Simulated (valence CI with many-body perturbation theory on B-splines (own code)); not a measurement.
The numbers below are computed, except where a source is named.
Run record, Fm³⁵⁺

The program does CI of the valence electrons with many-body perturbation theory for a frozen closed Dirac-Fock core.

Command, and the settings that its task file holds:

```sh
python run_cv.py task.json out
```

```
atom Fm  Z=100  mass_number=257  rms_radius_fm=5.8852
core [Kr] 4d10 4f14
valence 5s5
avg = 1
basis = S
breit = 1
cap = 10000
capref = 1200
cscale = 1
de = 0.0
dress = 0
eps = 2e-08
extrap = 1
h = 0.27
hh = 1
l2 = 3
lcore = 6
maxit = 60
n2 = 5
natural = 1
nlev = 21
nno = [3, 3, 3, 2, 1]
nroot = 26
nsp = [3, 3, 2, 1, 0]
pt2 = 1
qed = 1
rpa = 1
s1 = 1
s2 = 1
s3 = 1
screen = 1
tol = 2e-05
whole = 1
```

What became of the run, and why?

It gave no result: a shell was given more electrons than it holds. The program said: "a valence shell holds more than 4l+2 electrons".
